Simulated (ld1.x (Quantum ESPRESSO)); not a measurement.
# PBEsol ultrasoft dataset for nobelium, non-relativistic all-electron reference.

```json
{
 "Element": "No (Z = 102)",
 "Generator": "ld1.x (Quantum ESPRESSO) 7.5",
 "Type": "ultrasoft",
 "Functional": "PBEsol",
 "Relativity": "non-relativistic",
 "Frozen core": "[Xe] 4f14 5d10",
 "Valence charge": "24",
 "Reference configuration": "5f14 6s2 6p6 6d0 7s1.5 7p0 (charge +0.5)",
 "Partial waves": "6s (bound): rcut 1.90, rcutus 2.10 bohr; 7s (bound): rcut 1.90, rcutus 2.10 bohr; 6p (bound): rcut 2.20, rcutus 2.45 bohr; 7p (bound, empty): rcut 2.20, rcutus 2.45 bohr; 6d (bound, empty): rcut 1.70, rcutus 2.35 bohr; 6d channel at 0.05 Ry: rcut 1.70, rcutus 2.35 bohr; 5f (bound): rcut 0.75, rcutus 0.90 bohr; 5f channel at -1 Ry: rcut 0.75, rcutus 0.90 bohr",
 "Local potential": "all-electron potential smoothed inside 2.00 bohr (lloc = -1)",
 "Core correction": "a·sin(br)/r model core inside 0.65 bohr",
 "Augmentation charge": "PSQ, radius 0.75 bohr"
}
```

Results:

```
Configuration tests                       : test run stopped at test 4 of 7 (negative rho)
Lowest eigenvalue of the overlap operator : -0.00 (p channel); it is negative, so in a basis up to 400 Ry S is not positive definite and the file is unfit for use
Density cutoff estimated by the generator : 970 Ry
```

The ghost test of this file was not conclusive. Its overlap operator is not positive definite in a basis up to 400 Ry (lowest eigenvalue p -0.0049), so the file is unfit for use: the generalised eigenproblem breaks down once the basis is large enough, and its test numbers describe a broken file.

Generation and tests took about 1.9 s on one core of a shared server CPU.
